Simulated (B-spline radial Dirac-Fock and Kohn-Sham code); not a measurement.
Method: Dirac-Fock (average of configuration) total-energy differences with a finite nucleus, the Breit interaction including its frequency dependence, and self-energy and vacuum-polarisation corrections. Computed with a B-spline atomic structure program. Free atoms and ions in their tabulated ground configurations, energies from the vacuum level.

Q: Order these levels by binding energy, lowest first.
A. Hs³⁺ 5d3/2
B. Ru⁶⁺ 3p1/2
C. Th⁺ 4f7/2
D. Os⁷⁺ 4p1/2
E. Ge⁵⁺ 3s
F. Nd⁴⁺ 4p1/2

A: E (273.2 eV), A (286.3 eV), F (319.7 eV), C (352.6 eV), B (592.6 eV), D (668.2 eV).
